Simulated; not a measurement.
Question: These are the eigenvalues of the occupied orbitals of an atom or ion with whole-number occupations (eV). Method: Dirac Kohn-Sham, PBE, spin-unpolarised, spherical densities, point nucleus; computed with a radial shooting solver on a logarithmic mesh with Libxc functionals.

| orbital | eigenvalue |
|---|---|
| 1s1/2 | -106473.9 |
| 2s1/2 | -23621.10 |
| 2p1/2 | -22968.76 |
| 2p3/2 | -20020.04 |
| 3s1/2 | -9097.458 |
| 3p1/2 | -8841.686 |
| 3p3/2 | -8079.987 |
| 3d3/2 | -7731.011 |
| 7f5/2 | -1270.695 |

Which element is it, and in what charge state? The configuration may be excited. Open shells, if any, fill j = l - 1/2 first.

Answer: Z = 87, francium, charge +66: Fr66+ in [Ar] 3d2 7f1. The list shows which subshells hold electrons but not how many an open one holds; the 1s level, -3912.8 hartree, gives Z - s = 88.5 by -(Z - s)^2/2, which with screening and relativity narrows Z to a few neighbours, and the depths of the outer levels then fix element, charge and occupations together.

The calculation behind this took 0.07 s on one thread (processor not recorded).
